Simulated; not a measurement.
A set of 12 reactions (substitution), with CCSD(T)/CBS values in kJ/mol:

| reaction | ΔE |
| --- | --- |
| `FC(F)(F)COB(Cl)Cl` + `C[SiH2]O` → `C[SiH2]OC(F)(F)F` + `COB(Cl)Cl` | -1.6 |
| `CC(C)[SiH2]Cl` + `CCS` → `CCSC(C)C` + `[SiH3]Cl` | 36.0 |
| `O=CC1CO1` + `CNC` → `CN(C)C=O` + `C1CO1` | -65.5 |
| `FCCCF` + `NC[SiH3]` → `FCNC[SiH3]` + `CCF` | -7.9 |
| `C#COC(C)F` + `C[SiH2]BS` → `C#CSB[SiH2]C` + `CC(O)F` | -33.4 |
| `C#CS[SiH3]` + `NCS` → `C#CSCN` + `[SiH3]S` | -28.7 |
| `N[CH2][Al]([OH])[OH]` + `O[SiH](O)F` → `NCO[SiH](O)F` + `[OH][AlH][OH]` | 39.4 |
| `C[CH2][SbH][SiH3]` + `O=CO` → `CCOC=O` + `[SiH3][SbH2]` | 43.8 |
| `C=C(C)BC` + `BCO` → `BCOC` + `BC(=C)C` | 91.6 |
| `CNCC#CS` + `C=N` → `C=NCNC` + `C#CS` | 12.9 |
| `CCSC=S` + `O[Si]O` → `CO[Si]O` + `CSC=S` | 62.3 |
| `N#COC=O` + `BS` → `BSC=O` + `N#CO` | 1.5 |

Calculated with an electronic-structure code (gas phase, PBE0-D4/def2-TZVP geometries, no zero-point term in ΔE). CCSD(T)/CBS is the MP2 limit (def2-TZVPP, def2-QZVPP) plus CCSD(T) − MP2 in def2-TZVPP, frozen cores. This one scheme is used for every species. DFT in def2-TZVPP. def2 core potentials past Kr. For Sb outer-core shells are correlated without core-valence functions, which leaves a few kJ/mol of doubt a bond. One conformer a species, not always the lowest. Close contacts that the SMILES don't draw, and that count in the energies: O···B 1.68 Å in `BCO`.

**Question.** Give the mean, mean absolute and largest difference (level minus CCSD(T)/CBS, kJ/mol) for: r2SCAN-D4, ωB97M-V, r2SCAN, PBE0, HF/def2-TZVPP, MP2/def2-TZVPP, SCS-MP2/def2-TZVPP, CCSD/def2-TZVPP, CCSD(T)/def2-TZVPP, HF/def2-QZVPP, SCS-MP2/def2-QZVPP, HF/CBS(def2), MP2/CBS(def2), CCSD/CBS(def2). (Estimate.)

**Answer.** The program gave:
```csv
level,mean,mean absolute,largest
r2SCAN-D4,-4.2,5.7,-11.8
ωB97M-V,-1.2,3.8,-9.1
r2SCAN,-4.1,5.6,-11.3
PBE0,-2.5,4.5,-8.7
HF/def2-TZVPP,-1.3,19.5,82.0
MP2/def2-TZVPP,-1.2,4.7,-25.4
SCS-MP2/def2-TZVPP,-1.3,2.5,6.6
CCSD/def2-TZVPP,0.7,5.0,19.6
CCSD(T)/def2-TZVPP,-0.4,2.4,5.7
HF/def2-QZVPP,-1.4,19.6,81.1
SCS-MP2/def2-QZVPP,-1.0,2.1,-5.7
HF/CBS(def2),-1.4,19.6,81.0
MP2/CBS(def2),-0.8,6.1,-30.4
CCSD/CBS(def2),1.2,3.0,14.6
```

The largest T1 diagnostic in the set is 0.018, for `BSC=O` (customary mark 0.02).

CCSD(T)/CBS is a level of theory with its own doubt, and the functionals carry their triple-zeta basis error, so these figures describe this set and don't rank the functionals.

Wall times of runs on species here (4 to 18 atoms): PBE0-D4/def2-TZVPP single point (48 runs), 0.45 to 12 s each on 2 to 4 threads, plus one NVIDIA H100 GPU for 3 of the runs; wB97M-V/def2-TZVPP single point (48 runs), 1.4 to 25 s each on 2 to 4 threads, plus one NVIDIA H100 GPU for 3 of the runs; PBE0-D4/def2-TZVP relaxation (48 runs), 2.6 to 87 s each on 2 to 4 threads, plus one NVIDIA H100 GPU for 3 of the runs; PBE0-D4/def2-TZVP vibrational analysis (39 runs), 8 s to 6.8 min each on 2 to 4 threads, plus one NVIDIA H100 GPU for one of the runs. They ran on various AMD EPYC, Arm Neoverse and Intel Xeon processors (where recorded). Some hosts and some GPUs were shared with other jobs. The program was a development build.
